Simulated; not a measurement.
**Energy profile**

The step: CH₆Si ([CH3][SiH3]) + C₂H₇N (CNC) → C₂H₉NSi (CN(C)[SiH3]) + CH₄; bonds formed: Si1–N7, C2–H6; bonds broken: Si1–C2, H6–N7 (atoms numbered as in the saddle structure below).

```json
{"atom": "Si1", "x (Å)": "-1.3868", "y (Å)": "0.1386", "z (Å)": "0.2750"}
{"atom": "C2", "x (Å)": "-0.0049", "y (Å)": "-0.8800", "z (Å)": "1.9544"}
{"atom": "H3", "x (Å)": "-1.6808", "y (Å)": "1.0761", "z (Å)": "1.3859"}
{"atom": "H4", "x (Å)": "-2.0058", "y (Å)": "0.8778", "z (Å)": "-0.9006"}
{"atom": "H5", "x (Å)": "-2.0914", "y (Å)": "-1.1633", "z (Å)": "0.2143"}
{"atom": "H6", "x (Å)": "0.4813", "y (Å)": "-0.4320", "z (Å)": "0.5464"}
{"atom": "N7", "x (Å)": "0.3215", "y (Å)": "0.1183", "z (Å)": "-0.4819"}
{"atom": "C8", "x (Å)": "0.9522", "y (Å)": "1.4286", "z (Å)": "-0.5564"}
{"atom": "C9", "x (Å)": "0.4474", "y (Å)": "-0.6740", "z (Å)": "-1.6965"}
{"atom": "H10", "x (Å)": "-0.9309", "y (Å)": "-1.2228", "z (Å)": "2.4251"}
{"atom": "H11", "x (Å)": "0.4520", "y (Å)": "-0.1539", "z (Å)": "2.6380"}
{"atom": "H12", "x (Å)": "0.6531", "y (Å)": "-1.7607", "z (Å)": "1.9214"}
{"atom": "H13", "x (Å)": "1.9920", "y (Å)": "1.3290", "z (Å)": "-0.8779"}
{"atom": "H14", "x (Å)": "0.9350", "y (Å)": "1.8906", "z (Å)": "0.4333"}
{"atom": "H15", "x (Å)": "0.4244", "y (Å)": "2.0804", "z (Å)": "-1.2586"}
{"atom": "H16", "x (Å)": "-0.1325", "y (Å)": "-0.2350", "z (Å)": "-2.5134"}
{"atom": "H17", "x (Å)": "0.0782", "y (Å)": "-1.6839", "z (Å)": "-1.5092"}
{"atom": "H18", "x (Å)": "1.4957", "y (Å)": "-0.7341", "z (Å)": "-1.9995"}
```

Electronic energies by CCSD(T) at an estimated basis limit (MP2 extrapolated from triple and quadruple zeta, plus CCSD(T) − MP2 in triple zeta), on PBE0-D4/def2-TZVP structures; C3H13NSi, closed shell; no counterpoise correction. Computed with an electronic-structure code (basis: def2-TZVPP and def2-QZVPP); correlated methods freeze the cores. Extrapolation: Hartree–Fock as exp(−7.88 √X), correlation as X^−2.97.

Question: Give the profile in kcal/mol, counted from the separated reactants. (To be estimated.)

Answer: Computed:
```tsv
point	kcal/mol
separated: CH6Si (linked as [CH3][SiH3]; Si1, C2, H3, H4, H5, H10, H11, H12; singlet) + C2H7N (linked as [CH3][NH][CH3]; H6, N7, C8, C9, H13, H14, H15, H16, H17, H18; singlet)	0.00
start structure	-3.67
saddle	44.74
end structure	-13.82
separated: C2H9NSi (linked as [CH3][N]([CH3])[SiH3]; Si1, H3, H4, H5, N7, C8, C9, H13, H14, H15, H16, H17, H18; singlet) + CH4 (C2, H6, H10, H11, H12; singlet)	-12.24
```

T1 diagnostic: at most 0.011.

For scale, one of the runs: CCSD(T)/def2-TZVPP, 348 basis functions, launched by `dft run in.yaml --threads 4 --pin off --events-out ev --progress --plain --max-ram 46080MiB --backend cuda --devices 0, --max-vram 37GiB`. The run took 4.6 s on 4 CPU threads of an AMD EPYC 7R13 and a share of one NVIDIA H100 (shared host), with 0.9 GiB of host memory at its peak.
